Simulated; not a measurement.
Reaction (redistribution): `[NH2][Hf]([NH2])([NH2])[F]` + `CN(C)[Si]N(C)C` → `C[N](C)[Hf]([NH2])([NH2])[F]` + `CN(C)[Si]N`

Gas-phase electronic energies from the program, PBE0-D4/def2-TZVP geometries. CCSD(T)/CBS is the MP2 limit (def2-TZVPP, def2-QZVPP) plus CCSD(T) − MP2 in def2-TZVPP, frozen cores. Functionals use def2-TZVPP. HSE06 is defined as in plane-wave codes. Elements past krypton have def2 core potentials. For Hf outer-core shells are correlated without core-valence functions, which leaves a few kJ/mol of doubt a bond. Each species was taken in one conformer, which may not be the lowest.

```
             level  ΔE (kJ/mol)  difference from CCSD(T)/CBS
           PBE0-D4        -10.8                          0.5
          HSE06-D4        -11.1                          0.2
          BHLYP-D4        -11.6                         -0.3
          PBE-QIDH        -12.9                         -1.6
            revPBE        -14.8                         -3.5
              BLYP        -14.9                         -3.6
            r2SCAN        -12.7                         -1.4
              PBE0        -12.9                         -1.6
             HSE06        -13.1                         -1.8
             BHLYP        -13.9                         -2.6
         CAM-B3LYP        -12.7                         -1.4
       HF/def2-SVP        -16.4                         -5.1
  CCSD(T)/def2-SVP        -16.9                         -5.6
SCS-MP2/def2-TZVPP        -14.2                         -2.9
      HF/CBS(def2)        -15.0                         -3.7
    CCSD/CBS(def2)        -11.7                         -0.4
       CCSD(T)/CBS        -11.3                            0
```

Largest T1 diagnostic among the species: 0.015.

Leaving LDA and LC-ωPBE aside and taking each functional with its dispersion term where it has one, the values, not all of them listed here, spread over 7.2 kJ/mol, from B2PLYP to revPBE-D4. The D4 term adds +4.1 kJ/mol with B3LYP and +2.1 kJ/mol with PBE0; it sums over pairs of atoms, weighted by their polarisabilities, and B3LYP, whose exchange is more repulsive, gets the larger term. At CCSD(T), def2-SVP lies −5.7 kJ/mol from the extrapolated value and def2-TZVPP −2.5 kJ/mol.

B3LYP here is the variant with VWN-RPA as its local correlation; programs differ in this.

CCSD(T)/CBS has its own doubt, a few kJ/mol and more with outer-core shells, so smaller differences from it don't rank the levels.

Wall-clock times of runs on species here (11 to 19 atoms): revPBE-D4/def2-TZVPP single point (4 runs), 2.2 to 20 s each on 2 to 4 threads, plus one NVIDIA H100 GPU for 2 of the runs; PBE0-D4/def2-TZVPP single point (4 runs), 3 to 15 s each on 2 to 4 threads, plus one NVIDIA H100 GPU for 2 of the runs; MP2/def2-QZVPP single point (4 runs), 7.5 to 35 s each on 2 to 4 threads, plus one NVIDIA H100 GPU for 2 of the runs; PBE0-D4/def2-TZVP vibrational analysis (2 runs), 2.4 to 3.4 min each on 4 threads. They ran on various AMD EPYC and Arm Neoverse processors (where recorded). Some hosts and some GPUs were shared, and the program was a development build.
